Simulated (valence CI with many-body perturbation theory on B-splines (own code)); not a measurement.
**Rg104+: E2, M1 decay**

Method: configuration interaction combined with many-body perturbation theory (CI+MBPT): five valence electrons over a frozen Dirac-Fock core [He], radial functions for each j: 9 s, 9 p, 8 d, 6 f, 3 g, 1 h, with the one-electron correlation potential Σ1 (screened to all orders), the two-electron term Σ2, the three-electron term Σ3, Breit, model QED; selected single and double excitations, second order for the rest (own B-spline code, finite nucleus).

The last digits are not significant, and no measured levels were compared; by estimate large intervals hold to a few tenths of a per cent, small ones and those within an open d or f shell to about a per cent. Among the levels kept, up to 1800 cm⁻¹ of a level comes from second order outside the variational space, and about a tenth of that is noise between levels of different J, which matters for small intervals. The start configuration was taken from a lighter ion of the sequence.

Lines 1 to 50 of 78 in falling wavelength, among levels below 33508 eV, chosen from the decays that carry over 1 % of a level's rate. Wavelengths and rates use the calculated energies. Electric multipoles are in the length gauge, E1 and E2 with the static RPA response of the core. Weak lines are less certain than strong ones. Lines between different terms over intervals too small for the method are left out, as are lines whose strength nearly cancels. The highest levels of a list are the least certain.

Levels are named by their leading jj configuration (3d3/2^4 stands for four electrons in 3d with j = 3/2), which in mixed levels can hold well under half, so a name can repeat and another be missing. Letters in brackets count levels of one name in rising energy.

| λ vac (Å) | Upper | Lower | Type | A (s⁻¹) | Branch % |
| --- | --- | --- | --- | --- | --- |
| 3.033 | (2s^2 2p1/2 2p3/2 3d5/2) J=9/2 | (2s^2 2p1/2 2p3/2 3s) J=5/2 | E2 | 9.94e+10 | 2.0 |
| 1.172 | (2s^2 2p1/2 2p3/2^2) J=3/2 | (2s^2 2p1/2^2 2p3/2) J=3/2 | M1 | 9.05e+12 | 98.8 |
| 1.172 | (2s^2 2p1/2 2p3/2^2) J=3/2 | (2s^2 2p1/2^2 2p3/2) J=3/2 | E2 | 1.06e+11 | 1.2 |
| 1.171 | (2s^2 2p1/2 2p3/2^2) J=5/2 | (2s^2 2p1/2^2 2p3/2) J=3/2 | M1 | 1.49e+12 | 80.3 |
| 1.171 | (2s^2 2p1/2 2p3/2^2) J=5/2 | (2s^2 2p1/2^2 2p3/2) J=3/2 | E2 | 3.67e+11 | 19.7 |
| 1.168 | (2s^2 2p1/2 2p3/2 3p3/2) J=5/2 [a] | (2s^2 2p1/2^2 3p3/2) J=3/2 | M1 | 5.62e+12 | 3.5 |
| 1.167 | (2s^2 2p1/2 2p3/2 3p3/2) J=1/2 [a] | (2s^2 2p1/2^2 3p3/2) J=3/2 | M1 | 4.17e+12 | 2.6 |
| 1.167 | (2s^2 2p1/2 2p3/2 3p1/2) J=1/2 | (2s^2 2p1/2^2 3p1/2) J=1/2 | M1 | 6.10e+12 | 22.9 |
| 1.167 | (2s^2 2p1/2 2p3/2 3p3/2) J=3/2 [a] | (2s^2 2p1/2^2 3p3/2) J=3/2 | M1 | 2.14e+12 | 1.3 |
| 1.167 | (2s^2 2p1/2 2p3/2 3p1/2) J=3/2 [a] | (2s^2 2p1/2^2 3p1/2) J=1/2 | M1 | 4.13e+12 | 14.9 |
| 1.167 | (2s^2 2p1/2 2p3/2 3d5/2) J=7/2 | (2s^2 2p1/2^2 3d5/2) J=5/2 | M1 | 5.42e+12 | 7.6 |
| 1.166 | (2s^2 2p1/2 2p3/2 3d5/2) J=9/2 | (2s^2 2p1/2^2 3d5/2) J=5/2 | E2 | 1.93e+11 | 3.8 |
| 1.164 | (2s^2 2p3/2^3) J=3/2 | (2s^2 2p1/2 2p3/2^2) J=1/2 | M1 | 2.29e+12 | 8.5 |
| 1.161 | (2s^2 2p1/2 2p3/2 3p3/2) J=3/2 [b] | (2s^2 2p1/2^2 3p3/2) J=3/2 | M1 | 3.99e+12 | 2.5 |
| 1.158 | (2s^2 2p1/2 2p3/2^2) J=1/2 | (2s^2 2p1/2^2 2p3/2) J=3/2 | M1 | 4.63e+12 | 94.4 |
| 1.158 | (2s^2 2p1/2 2p3/2^2) J=1/2 | (2s^2 2p1/2^2 2p3/2) J=3/2 | E2 | 2.77e+11 | 5.6 |
| 1.156 | (2s^2 2p1/2 2p3/2 3p3/2) J=1/2 [b] | (2s^2 2p1/2^2 3p3/2) J=3/2 | M1 | 1.93e+12 | 1.0 |
| 1.154 | (2s^2 2p1/2 2p3/2 3p1/2) J=3/2 [b] | (2s^2 2p1/2^2 3p1/2) J=1/2 | M1 | 2.09e+12 | 3.4 |
| 1.152 | (2s^2 2p3/2^3) J=3/2 | (2s^2 2p1/2 2p3/2^2) J=5/2 | M1 | 2.36e+12 | 8.8 |
| 1.152 | (2s^2 2p3/2^3) J=3/2 | (2s^2 2p1/2 2p3/2^2) J=5/2 | E2 | 5.93e+11 | 2.2 |
| 1.150 | (2s^2 2p3/2^3) J=3/2 | (2s^2 2p1/2 2p3/2^2) J=3/2 | M1 | 9.35e+12 | 34.8 |
| 1.096 | (2s^2 2p1/2^2 4f5/2) J=5/2 | (2s^2 2p1/2^2 3p1/2) J=1/2 | E2 | 1.95e+13 | 1.1 |
| 0.6579 | (2s^2 2p1/2 2p3/2 3p1/2) J=1/2 | (2s^2 2p1/2 2p3/2^2) J=1/2 | M1 | 1.54e+12 | 5.8 |
| 0.6578 | (2s^2 2p1/2 2p3/2 3p1/2) J=3/2 [a] | (2s^2 2p1/2 2p3/2^2) J=1/2 | E2 | 2.19e+12 | 7.9 |
| 0.6578 | (2s^2 2p1/2 2p3/2 3p1/2) J=3/2 [a] | (2s^2 2p1/2 2p3/2^2) J=1/2 | M1 | 8.89e+11 | 3.2 |
| 0.6576 | (2s^2 2p1/2 2p3/2 3p1/2) J=5/2 | (2s^2 2p1/2 2p3/2^2) J=1/2 | E2 | 5.17e+12 | 18.7 |
| 0.6551 | (2s^2 2p1/2^2 3p1/2) J=1/2 | (2s^2 2p1/2^2 2p3/2) J=3/2 | E2 | 2.65e+13 | 85.0 |
| 0.6551 | (2s^2 2p1/2^2 3p1/2) J=1/2 | (2s^2 2p1/2^2 2p3/2) J=3/2 | M1 | 4.61e+12 | 14.8 |
| 0.6539 | (2s^2 2p1/2 2p3/2 3p1/2) J=1/2 | (2s^2 2p1/2 2p3/2^2) J=5/2 | E2 | 5.36e+12 | 20.1 |
| 0.6539 | (2s^2 2p1/2 2p3/2 3p1/2) J=3/2 [a] | (2s^2 2p1/2 2p3/2^2) J=5/2 | M1 | 3.02e+12 | 10.9 |
| 0.6539 | (2s^2 2p1/2 2p3/2 3p1/2) J=3/2 [a] | (2s^2 2p1/2 2p3/2^2) J=5/2 | E2 | 6.13e+11 | 2.2 |
| 0.6537 | (2s^2 2p1/2 2p3/2 3p1/2) J=5/2 | (2s^2 2p1/2 2p3/2^2) J=5/2 | E2 | 1.49e+13 | 53.9 |
| 0.6537 | (2s^2 2p1/2 2p3/2 3p1/2) J=5/2 | (2s^2 2p1/2 2p3/2^2) J=5/2 | M1 | 2.19e+12 | 7.9 |
| 0.6536 | (2s^2 2p1/2 2p3/2 3p1/2) J=3/2 [b] | (2s^2 2p1/2 2p3/2^2) J=1/2 | E2 | 2.95e+12 | 4.8 |
| 0.6536 | (2s^2 2p1/2 2p3/2 3p1/2) J=3/2 [b] | (2s^2 2p1/2 2p3/2^2) J=1/2 | M1 | 6.27e+11 | 1.0 |
| 0.6535 | (2s^2 2p1/2 2p3/2 3p1/2) J=1/2 | (2s^2 2p1/2 2p3/2^2) J=3/2 | E2 | 8.04e+12 | 30.1 |
| 0.6535 | (2s^2 2p1/2 2p3/2 3p1/2) J=1/2 | (2s^2 2p1/2 2p3/2^2) J=3/2 | M1 | 3.92e+12 | 14.7 |
| 0.6535 | (2s^2 2p1/2 2p3/2 3p1/2) J=3/2 [a] | (2s^2 2p1/2 2p3/2^2) J=3/2 | E2 | 1.50e+13 | 54.2 |
| 0.6533 | (2s^2 2p1/2 2p3/2 3p1/2) J=5/2 | (2s^2 2p1/2 2p3/2^2) J=3/2 | E2 | 3.73e+12 | 13.5 |
| 0.6498 | (2s^2 2p1/2 2p3/2 3p1/2) J=3/2 [b] | (2s^2 2p1/2 2p3/2^2) J=5/2 | E2 | 1.43e+13 | 23.0 |
| 0.6498 | (2s^2 2p1/2 2p3/2 3p1/2) J=3/2 [b] | (2s^2 2p1/2 2p3/2^2) J=5/2 | M1 | 7.05e+11 | 1.1 |
| 0.6494 | (2s^2 2p1/2 2p3/2 3p1/2) J=3/2 [b] | (2s^2 2p1/2 2p3/2^2) J=3/2 | M1 | 2.18e+12 | 3.5 |
| 0.6494 | (2s^2 2p1/2 2p3/2 3p1/2) J=3/2 [b] | (2s^2 2p1/2 2p3/2^2) J=3/2 | E2 | 2.04e+12 | 3.3 |
| 0.5628 | (2s^2 2p1/2 2p3/2 3p3/2) J=3/2 [b] | (2s^2 2p1/2 2p3/2^2) J=1/2 | E2 | 6.63e+12 | 4.2 |
| 0.5628 | (2s 2p1/2^2 2p3/2 3p3/2) J=7/2 | (2s 2p1/2^2 2p3/2^2) J=5/2 | E2 | 1.19e+13 | 8.0 |
| 0.5628 | (2s^2 2p1/2 2p3/2 3p3/2) J=5/2 [b] | (2s^2 2p1/2 2p3/2^2) J=1/2 | E2 | 6.69e+12 | 4.1 |
| 0.5624 | (2s 2p1/2^2 2p3/2 3p3/2) J=1/2 [b] | (2s 2p1/2^2 2p3/2^2) J=3/2 | E2 | 2.04e+13 | 1.5 |
| 0.5621 | (2s^2 2p1/2^2 3p3/2) J=3/2 | (2s^2 2p1/2^2 2p3/2) J=3/2 | E2 | 1.67e+13 | 11.0 |
| 0.5614 | (2s^2 2p1/2 2p3/2 3p3/2) J=5/2 [a] | (2s^2 2p1/2 2p3/2^2) J=5/2 | E2 | 2.66e+12 | 1.7 |
| 0.5613 | (2s^2 2p1/2 2p3/2 3p3/2) J=1/2 [a] | (2s^2 2p1/2 2p3/2^2) J=5/2 | E2 | 4.21e+12 | 2.6 |

Run time: the calculation behind this took 2.4 min of wall time on one thread of Arm Neoverse V2. The host was shared, so the time is rough.
